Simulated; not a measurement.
Reactions of CH6AlFO2Si (`C[O][Al]([F])[O][SiH3]`).

Isolated molecules relaxed with PBE0-D4/def2-TZVP; ΔE leaves out vibrations. CCSD(T)/CBS adds triple-zeta CCSD(T) − MP2 to the extrapolated MP2 energy (def2 sets, frozen cores). This one scheme is used for every species, atoms too. Open shells (•) are unrestricted, without spin–orbit coupling. Spin–orbit coupling would lower the free atoms: a little for Al, C, F, O, Si. Each species was taken in one conformer, which may not be the lowest.

Task: Order these by ΔE at CCSD(T)/CBS, lowest first. (Best estimate.)
A. `C[O][Al]([F])[O][SiH3]` + `C=CS` → `C=CS[SiH3]` + `C[O][Al]([OH])[F]`
B. `C[O][Al]([F])[O][SiH3]` + `BOCO` → `BOCO[SiH3]` + `C[O][Al]([OH])[F]`
C. `C[O][Al]([F])[O][SiH3]` → Al• + C• + F• + 6 H• + 2 O• + Si•
D. `C[O][Al]([F])[O][SiH3]` + HCl → `C[O][Al]([F])[Cl]` + `O[SiH3]`
E. `C[O][Al]([F])[O][SiH3]` + NH₃ → `[NH2][Al]([F])[O][SiH3]` + CH₃OH
F. `C[O][Al]([F])[O][SiH3]` + H₂ → `C[O][AlH][F]` + `O[SiH3]`
G. `C[O][Al]([F])[O][SiH3]` → `[F][AlH][O][SiH3]` + `C=O`
H. `C[O][Al]([F])[O][SiH3]` + `CNC=O` → `CN(C)C=O` + `[OH][Al]([F])[O][SiH3]`

Result: H (-44.7 kJ/mol), D (-2.4 kJ/mol), B (+24.4 kJ/mol), E (+36.8 kJ/mol), A (+51.9 kJ/mol), F (+132.8 kJ/mol), G (+231.3 kJ/mol), C (+4634.3 kJ/mol).

Largest T1 diagnostic: 0.018, for Al•.

Wall-clock times of runs on species here: PBE0-D4/def2-TZVP vibrational analysis (18 runs), 0.15 s to 4 min each. They ran on 2 to 4 threads of various AMD EPYC, Arm Neoverse and Intel Xeon processors (where recorded). Some shared hosts; development build.
